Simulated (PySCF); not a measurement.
Molecule: SMILES C#CC1CC2(CC2)C1, C$_{8}$H$_{10}$.

Bonds (- single, = double, # triple, : aromatic): C1#C2, C2-C3, C3-C4, C4-C5, C5-C6, C6-C7, C5-C8, C8-C3, C7-C5. C1 carries H9; C3 carries H10; C4 carries H11, H12; C6 carries H13, H14; C7 carries H15, H16; C8 carries H17, H18. H12, H18 are cis to C2 on the ring; H11, H17 are trans to C2 on the ring.

Frames of a GFN2-xTB Langevin trajectory at 200 K; GIAO PBE0/pcSseg-1 shieldings in PySCF 2.14, gas phase, non-relativistic; equivalent atoms averaged within each frame.

δ = σ(ref) − σ, references computed at the same level: $^{13}$C (186.93 ppm), $^{1}$H (31.72 ppm) against TMS. The references are static minima.

**Question.** How do the shifts (ppm) fluctuate along the trajectory?

**Answer.** 
```
         time (fs)    C2    C1  C4/C8    C3    C7    C5    C6   H10  H12/H18    H9
               250  95.9  80.0   42.4  22.5  18.8  17.9   8.5  3.31     2.57  2.15
               425  93.0  75.1   39.0  19.5  26.7  17.2  17.2  2.12     2.56  1.78
               625  95.9  78.5   42.9  17.5  14.2  13.9  14.9  2.76     3.35  1.03
               800  98.5  79.8   39.0  23.4  16.6  17.1  12.9  2.68     1.20  2.14
              1000  94.4  76.6   40.6  19.9  19.5  16.9  24.6  3.24     2.44  1.96
    mean of frames  95.5  78.0   40.8  20.6  19.1  16.6  15.6  2.82     2.42  1.81
standard deviation   2.0   2.1    1.8   2.4   4.7   1.5   6.0  0.48     0.77  0.46
```

5 frames give an uncertainty of the mean of about the standard deviation over 2.2 at best, since frames this close in time may not be independent; classical motion lacks zero-point vibration, and the reference would need the same averaging.

Timing: 5 timed runs behind this (PBE0/pcSseg-1 NMR shielding; inputs of 18 atoms) needed 23 to 31 s of wall time each (median 24 s), on one thread of Intel Xeon Platinum 8488C. The hosts were shared with other jobs, which can slow a run.
